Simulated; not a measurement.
The numbers below are computed, except where a source is named.
Spin polarisation of the 5f3 shell in the uranium ion U+. Start: [Rn] 5f(up 1.5, down 1.5) 7s2; electrons of 5f are moved from spin down to spin up, other shells keep equal spins. Level of theory: scalar-relativistic Kohn-Sham, LDA (Slater exchange, Perdew-Wang correlation), spin-polarised, spherical densities, point nucleus (a radial shooting solver on a logarithmic mesh with Libxc functionals).

| moment (Bohr magnetons) | E - E(0) (eV) | e(5f up) (eV) | e(5f down) (eV) | 7s down minus up (eV) | 6p down minus up (eV) | 6s down minus up (eV) |
|---|---|---|---|---|---|---|
| 0 | 0.000 | -10.861 | -10.861 | 0.000 | 0.000 | 0.000 |
| 0.75 | -0.069 | -11.038 | -10.669 | 0.068 | 0.306 | 0.387 |
| 1.5 | -0.277 | -11.199 | -10.462 | 0.137 | 0.613 | 0.775 |
| 2.25 | -0.622 | -11.344 | -10.239 | 0.206 | 0.921 | 1.163 |
| 3 | -1.106 | -11.474 | -9.999 | 0.276 | 1.230 | 1.553 |

At moment 3 the spin-polarisation energy is -1.106 eV and the 5f exchange splitting 1.474 eV, that is 0.491 eV per Bohr magneton; E = -I m^2/4 would give I = 0.492 eV.

Run times: 5 timed runs behind this took 0.48 to 0.5 s of wall time each (median 0.49 s), on one thread (processor not recorded).
